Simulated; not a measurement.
Question: Coherent X-ray form factor from a spherical all-electron density. All-electron calculation, scalar-relativistic Kohn-Sham, PBEsol, spin-polarised, spherical densities, finite nucleus; Fermi nuclear charge, rms radius of each element as measured or else 0.836 A^(1/3) + 0.57 fm. Program: a radial shooting solver on a logarithmic mesh with Libxc functionals.

sin(theta)/lambda (1/angstrom)  f0 (electrons)
0.05                                    87.145
0.1                                     83.061
0.15                                    78.616
0.2                                     74.316
0.25                                    70.205
0.3                                     66.344
0.4                                     59.503
0.5                                     53.653
0.6                                     48.537
0.8                                     40.171
1                                       33.846
1.25                                    27.733
1.5                                     22.938
2                                       16.784

The species is in the configuration that NIST lists as its ground one. Which atom or ion scatters so?

Answer: Neutral actinium, [Rn] 6d1 7s2. Extrapolating in s^2 from the first two rows gives f0(0) = 88.5, near the electron count 89; among species with that count, the fall with angle is slower the higher Z, and the table is that of Z = 89; from so few rows the species is fixed only to a neighbour or two.

The calculation behind this took 0.3 s on one thread (processor not recorded).
